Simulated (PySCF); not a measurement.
Species: C7H16P (charge +1).
SMILES with atom numbers: `[CH3:1][CH2:2][P@@H+:3]1[CH2:4][CH2:5][CH2:6][C@@H:7]1[CH3:8]`

NICS = −σ at a ghost point: NICS(0) at the centroid of the ring atoms, NICS(1) 1 Å to either side along the normal of their mean plane, zz for the tensor component along that normal. Level: GIAO PBE0/pcSseg-1 (PySCF, non-relativistic, gas phase) on the GFN2-xTB geometry, one conformer.

Ring bond lengths (Å), with Mayer bond orders in brackets: P3–C4 1.820 (1.00), C4–C5 1.538 (1.01), C5–C6 1.527 (1.02), C6–C7 1.538 (0.96), C7–P3 1.841 (0.94).

Problem. What do the NICS probes read (ppm)?

Solution. 
| ring | type | NICS(0) | NICS(1), two faces | NICS(1)zz, two faces | rms pucker (Å) | centre to ring atoms, mean (Å) |
| --- | --- | --- | --- | --- | --- | --- |
| P3–C4–C5–C6–C7 | 5-membered ring with P; formal bonds all single | -6.1 | -4.6 / -4.6 | -2.2 / -3.8 | 0.20 | 1.38 |

Problem. What do they say, and how far can they be read as aromaticity?

Solution. 
- P3–C4–C5–C6–C7: mean NICS(1)zz -3.0 ppm, shielded. P3, C4, C5, C6, C7 have four or more neighbours, so the value isn't read as a sign of a π ring current.

Problem. At the first NICS(1) probe listed for ring P3–C4–C5–C6–C7, 1 Å off the ring, how large is the induced field along the normal in 14.1 T applied along it?

Solution. NICSzz × B0 = -2.2 ppm × 14.1 T = -31 μT, against the applied field.

Problem. Give the inner angles of the rings and the Hirshfeld charges of the ring atoms.

Solution. 
- P3–C4–C5–C6–C7: P3 97.5° (+0.465 e), C4 103.7° (-0.080 e), C5 107.2° (-0.051 e), C6 107.3° (-0.056 e), C7 102.2° (-0.034 e); sum 517.9° against 540° for a flat convex ring.

The run took about 2 min of CPU time (one thread, shared machine). This is the whole shielding run at PBE0/pcSseg-1, SCF included.
